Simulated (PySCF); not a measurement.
## Peak assignment

Numbering as in the mapped SMILES `[CH3:1][Si@H:2]1[SiH2:3][O:4][SiH2:5][SiH2:6][SiH2:7]1`. Each H is labelled by its parent atom. Ha(Si3), Ha(Si5), Ha(Si6), Ha(Si7) are cis to C1 on the ring; Hb(Si3), Hb(Si5), Hb(Si6), Hb(Si7) are trans to C1 on the ring.

One conformer, gas phase, relativity neglected, rapidly exchanging positions averaged. GFN2-xTB structure; NMR shieldings at PBE0/pcSseg-1/GIAO; PySCF.

Shifts are taken against calculated references (same method and geometry level): ¹H against TMS.

Task: Assign these signals to the numbered atoms. ¹H NMR (600 MHz, computed): δ 5.75 (m, 1H), 5.71 (m, 1H), 5.67 (m, 1H), 5.66 (m, 1H), 4.06 (m, 1H), 3.84 (m, 1H), 3.66 (m, 1H), 3.29 (m, 1H), 3.26 (m, 1H), 0.13 (d, 3H).

Result: 
| δ (ppm) | atoms | environment | reason |
| --- | --- | --- | --- |
| 5.75 | Hb(Si3) | hydrogen on a silicon bonded to O, Si, in a 6-membered ring | – |
| 5.71 | Ha(Si5) | hydrogen on a silicon bonded to O, Si, in a 6-membered ring | – |
| 5.67 | Hb(Si5) | hydrogen on a silicon bonded to O, Si, in a 6-membered ring | – |
| 5.66 | Ha(Si3) | hydrogen on a silicon bonded to O, Si, in a 6-membered ring | – |
| 4.06 | H(Si2) | hydrogen on a silicon bonded to C, 2 Si, in a 6-membered ring | – |
| 3.84 | Hb(Si7) | hydrogen on a silicon bonded to 2 Si, in a 6-membered ring | – |
| 3.66 | Ha(Si7) | hydrogen on a silicon bonded to 2 Si, in a 6-membered ring | – |
| 3.29 | Hb(Si6) | hydrogen on a silicon bonded to 2 Si, in a 6-membered ring | – |
| 3.26 | Ha(Si6) | hydrogen on a silicon bonded to 2 Si, in a 6-membered ring | – |
| 0.13 | H(C1) | hydrogen on a methyl carbon bonded to Si | an electropositive neighbour shields it, as in TMS itself |

Hb(Si3) and Ha(Si5); Ha(Si5) and Hb(Si5); Hb(Si5) and Ha(Si3); Hb(Si6) and Ha(Si6) lie closer than the usual error of such a calculation, so a measured spectrum could show them in the other order.

No couplings were computed; multiplicities are counted from neighbouring protons, with m where these are inequivalent, close in shift, in a saturated or five-membered ring or joined by F or P, and br s for small geminal =CH2 splittings.

Time and hardware: the PBE0/pcSseg-1 NMR shielding run behind this (19 atoms in its input) needed 45 s on one thread of Arm Neoverse V1, with a peak memory of 0.9 GiB. The host was shared with other jobs, which can slow a run.
